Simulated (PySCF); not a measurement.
Isomers of C5H5FO2, one GFN2-xTB conformer each. Single-point energies are computed at PBE0/pcSseg-1 (PySCF, gas phase, no added dispersion term), electronic only.

```csv
SMILES,GFN2-xTB relative energy (kJ/mol)
COc1coc(F)c1,30.2
O=C(O)C(F)=C1CC1,122.2
O=CC1=C(F)OCC1,61.5
COC1=C[C@H](F)C1=O,169.0
O=C1OCC=C1CF,0.0
O=C(O)/C=C1\C[C@@H]1F,126.4
C=C(F)/C=C\C(=O)O,111.2
```

Conformers: `[CH3:1][O:2][c:3]1[cH:4][o:5][c:6]([F:7])[cH:8]1` with C1–O2–C3–C4 180°; `[O:1]=[C:2]([OH:3])[C:4]([F:5])=[C:6]1[CH2:7][CH2:8]1` with O1–C2–O3–H 0°, O1–C2–C4–F5 180°; `[O:1]=[CH:2][C:3]1=[C:4]([F:5])[O:6][CH2:7][CH2:8]1` with O1–C2–C3–C4 179°; `[CH3:1][O:2][C:3]1=[CH:4][C@H:5]([F:6])[C:7]1=[O:8]` with C1–O2–C3–C4 180°; `[O:1]=[C:2]1[O:3][CH2:4][CH:5]=[C:6]1[CH2:7][F:8]` with C5–C6–C7–F8 0°; `[O:1]=[C:2]([OH:3])/[CH:4]=[C:5]1\[CH2:6][C@@H:7]1[F:8]` with O1–C2–O3–H 0°, O1–C2–C4–C5 -179°; `[CH2:1]=[C:2]([F:3])/[CH:4]=[CH:5]\[C:6](=[O:7])[OH:8]` with C1–C2–C4–C5 169°, C4–C5–C6–O7 123°, C5–C6–O8–H 178°.

Problem. What does PBE0/pcSseg-1 give for the same structures?

Solution. 
| SMILES | PBE0/pcSseg-1 E (Eh) | PBE0/pcSseg-1 (kJ/mol) | GFN2-xTB (kJ/mol) | point group |
| --- | --- | --- | --- | --- |
| O=C1OCC=C1CF | -443.29617 | 0.0 | 0.0 | Cs |
| C=C(F)/C=C\C(=O)O | -443.27350 | 59.5 | 111.2 | C1 |
| O=CC1=C(F)OCC1 | -443.27284 | 61.3 | 61.5 | Cs |
| O=C(O)C(F)=C1CC1 | -443.25436 | 109.8 | 122.2 | Cs |
| O=C(O)/C=C1\C[C@@H]1F | -443.25083 | 119.0 | 126.4 | C1 |
| COc1coc(F)c1 | -443.24759 | 127.6 | 30.2 | Cs |
| COC1=C[C@H](F)C1=O | -443.23153 | 169.7 | 169.0 | C1 |

Both levels put the same isomer lowest; measured from each level's own lowest isomer, the values differ by up to 97.4 kJ/mol (COc1coc(F)c1: 30.2 against 127.6). As drawn, the lowest has a C(=O)–O unit, which the highest lacks; the highest has a four-membered ring, which the lowest lacks. Neighbours about 10 kJ/mol apart or less (C=C(F)/C=C\C(=O)O and O=CC1=C(F)OCC1; O=C(O)C(F)=C1CC1 and O=C(O)/C=C1\C[C@@H]1F; O=C(O)/C=C1\C[C@@H]1F and COc1coc(F)c1) can change places with a better method, another conformer or zero-point energy.

Problem. Which frontier levels, dipoles and rotational constants go with these structures?

Solution. 
```csv
SMILES,"HOMO (eV, PBE0/pcSseg-1)",LUMO (eV),dipole (D),"A, B, C (MHz)"
O=C1OCC=C1CF,-8.24,-1.41,3.53,"3636, 1664, 1158"
C=C(F)/C=C\C(=O)O,-7.30,-1.74,2.81,"4363, 1408, 1238"
O=CC1=C(F)OCC1,-7.10,-1.24,3.41,"3270, 1803, 1179"
O=C(O)C(F)=C1CC1,-7.72,-1.40,1.07,"3724, 1546, 1108"
O=C(O)/C=C1\C[C@@H]1F,-8.08,-1.80,2.74,"5631, 1042, 924.8"
COc1coc(F)c1,-6.18,0.40,2.43,"5357, 1355, 1089"
COC1=C[C@H](F)C1=O,-7.54,-1.70,2.99,"4176, 1503, 1178"
```

Time and hardware: 7 timed runs behind this (PBE0/pcSseg-1 NMR shielding; inputs of 13 atoms) needed 16 to 32 s of wall time each (median 20 s), on one thread of Arm Neoverse V1 (where recorded). Some hosts were shared with other jobs, which can slow a run.
